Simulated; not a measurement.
One change: `[NH2][Y]([NH2])[NH2]` becomes `[NH2][Y]([NH2])[F]`.

PBE0-D4/def2-TZVP geometries, multiplicity 1. Each molecule was computed in one conformer, which needn't be the lowest.

Elements past krypton have def2 core potentials.

```csv
property,`[NH2][Y]([NH2])[NH2]`
HOMO–LUMO gap (B3LYP/def2-TZVPP) / eV,4.64
size of the dipole moment (ωB97M-V/def2-TZVPP) / D,0.00
HOMO energy (PBE0/def2-TZVPP) / eV,-6.31
HOMO energy (ωB97M-V/def2-TZVPP) / eV,-8.69
HOMO–LUMO gap (PBE/def2-TZVPP) / eV,3.16
zero-point energy (PBE0-D4/def2-TZVP) / kJ/mol,189.3
```

What does the change do to each property? (An estimate is asked.)

The program gave:
```
                                          property  `[NH2][Y]([NH2])[F]`  shift
             HOMO–LUMO gap (B3LYP/def2-TZVPP) / eV                  4.69   0.05
size of the dipole moment (ωB97M-V/def2-TZVPP) / D                  2.05   2.05
                HOMO energy (PBE0/def2-TZVPP) / eV                 -6.73  -0.42
             HOMO energy (ωB97M-V/def2-TZVPP) / eV                 -9.10  -0.41
               HOMO–LUMO gap (PBE/def2-TZVPP) / eV                  3.19   0.03
    zero-point energy (PBE0-D4/def2-TZVP) / kJ/mol                 131.3  -58.0
```

With PBE0 the HOMO falls by 0.42 eV and the LUMO falls by 0.35 eV, so the gap widens by about 0.07 eV. PBE moves the HOMO by -0.40 eV and ωB97M-V by -0.41 eV. The zero-point energy changes by -58.0 kJ/mol with -6 modes.

B3LYP here is the variant with VWN-RPA as its local correlation; programs differ in this.

Wall times of runs on species here (8 to 10 atoms): PBE0-D4/def2-TZVPP single point (2 runs), 2.1 s each; B97M-V/def2-TZVPP single point (2 runs), 7 to 8 s each; wB97M-V/def2-TZVPP single point (2 runs), 9 to 9.5 s each; PBE0-D4/def2-TZVP relaxation (2 runs), 15 to 21 s each; PBE0-D4/def2-TZVP vibrational analysis (2 runs), 65 to 96 s each. They ran on 4 threads of Arm Neoverse V1 (where recorded). Some hosts were shared with other jobs. The program was a development build.
